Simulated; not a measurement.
Stepwise reaction of `C[Si](C)(F)F` with hydrogen, as a gas-phase model of exchange steps in deposition or etching. ΔE in kJ/mol; ΔG adds harmonic PBE0-D4 terms to CCSD(T)/CBS, at 1 bar.

Isolated molecules relaxed with PBE0-D4/def2-TZVP; ΔE leaves out vibrations. CBS: MP2 limit from def2 TZ/QZ plus the TZ coupled-cluster correction, frozen cores. This one scheme is used for every species. DFT in def2-TZVPP. B3LYP here is the variant with VWN-RPA as its local correlation; programs differ in this.

| step | reaction | PBE-D4 | B3LYP-D4 | ωB97M-V | CCSD(T)/CBS | ΔG(600 K) |
| --- | --- | --- | --- | --- | --- | --- |
| 2 | `C[SiH](F)F` + H₂ → `F[SiH2]F` + CH₄ | -6.6 | -12.5 | -8.5 | -10.5 | -2.0 |

Give the row of step 1, `C[Si](C)(F)F` + H₂ → `C[SiH](F)F` + CH₄. (Best estimate.)

The calculation gave: 
```
step                                  reaction  PBE-D4  B3LYP-D4  ωB97M-V  CCSD(T)/CBS  ΔG(600 K)
   1  `C[Si](C)(F)F` + H₂ → `C[SiH](F)F` + CH₄    -9.6     -14.7    -11.1        -12.7      -11.5
```

By hand: ΔE of the 2 steps together at CCSD(T)/CBS.

(-12.7) + (-10.5) = -23.2 kJ/mol, or -11.6 kJ/mol a step.

In ΔE the steps differ by no more than 2.2 kJ/mol. All are downhill at CCSD(T)/CBS. ΔG lies between -11.5 and -2.0 kJ/mol a step. PBE-D4 differs from CCSD(T)/CBS by 3.1 to 3.9 kJ/mol a step. Isolated molecules leave out the surface, adducts and barriers. Largest T1 diagnostic: 0.012.

Wall-clock times of runs on species here (2 to 11 atoms): PBE-D4/def2-TZVPP single point (5 runs), 0.1 to 2.5 s each; B3LYP-D4/def2-TZVPP single point (5 runs), 0.1 to 4.3 s each; wB97M-V/def2-TZVPP single point (5 runs), 0.15 to 10 s each; PBE0-D4/def2-TZVP vibrational analysis (5 runs), 0.15 s to 2.1 min each. They ran on 2 to 4 threads of AMD EPYC 7R13 or Arm Neoverse V2 (where recorded). Some hosts were shared, and the program was a development build.
